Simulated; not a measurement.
Reactions of dichlorosilane (DCS).

Program: an electronic-structure code. Geometries: PBE0-D4/def2-TZVP. ΔE: electronic, gas phase. CBS: MP2 limit from def2 TZ/QZ plus the TZ coupled-cluster correction, frozen cores. This one scheme is used for every species. Functionals use def2-TZVPP. Open shells (•) are unrestricted, without spin–orbit coupling. Elements past krypton have def2 core potentials. For Br, Ge, In, Se outer-core shells are correlated without core-valence functions, which leaves a few kJ/mol of doubt a bond. Scalar relativity is left out up to krypton. One conformer a species, not always the lowest.

```tsv
reaction	CCSD(T)/CBS(def2) (kcal/mol)
`Cl[SiH2]Cl` + `CO[SiH](F)S` → `CO[SiH](F)S[SiH2]Cl` + HCl	?
`Cl[SiH2]Cl` + `B[SeH]` → `B[Se][SiH2]Cl` + HCl	9.1
`Cl[SiH2]Cl` + `C=CN[SiH3]` → `C=CN([SiH3])[SiH2]Cl` + HCl	?
`Cl[SiH2]Cl` + `[CH3][In]([OH])[Br]` → `Cl[SiH2]Br` + `[CH3][In]([OH])[Cl]`	7.1
`Cl[SiH2]Cl` + `[SiH3]`• → `Cl[SiH]Cl`• + SiH₄	0.3
`Cl[SiH2]Cl` + `C[SiH2]SB(O)O` → `C[SiH2]S[SiH](Cl)Cl` + `OBO`	-3.1
`Cl[SiH2]Cl` + `NBCl` → `NB[SiH2]Cl` + Cl₂	89.2
`Cl[SiH2]Cl` + `[OH][GeH]([F])[SiH3]` → `[OH][GeH]([F])[SiH2]Cl` + `[SiH3]Cl`	?
`Cl[SiH2]Cl` + `CCNN` → `CC[SiH](Cl)Cl` + `NN`	-15.3
`Cl[SiH2]Cl` + `CNB(F)[SiH3]` → `CNB(F)[SiH2]Cl` + `[SiH3]Cl`	-1.6
```

Problem. Fill in the missing values. (Estimate.)

Solution. Computed: `Cl[SiH2]Cl` + `CO[SiH](F)S` → `CO[SiH](F)S[SiH2]Cl` + HCl: +6.1 kcal/mol; `Cl[SiH2]Cl` + `C=CN[SiH3]` → `C=CN([SiH3])[SiH2]Cl` + HCl: +9.4 kcal/mol; `Cl[SiH2]Cl` + `[OH][GeH]([F])[SiH3]` → `[OH][GeH]([F])[SiH2]Cl` + `[SiH3]Cl`: +2.6 kcal/mol.

Largest T1 diagnostic: 0.015, for `[SiH3]`•.

Wall-clock times of runs on species here (2 to 14 atoms): PBE0-D4/def2-TZVPP single point (28 runs), 0.2 to 13 s each on 2 to 4 threads, plus one NVIDIA H100 GPU for 5 of the runs; PBE0-D4/def2-TZVP vibrational analysis (18 runs), 1.5 s to 2.4 min each on 2 to 4 threads, plus one NVIDIA H100 GPU for 2 of the runs. They ran on various AMD EPYC, Arm Neoverse and Intel Xeon processors (where recorded). Some hosts and some GPUs were shared with other jobs. The program was a development build.
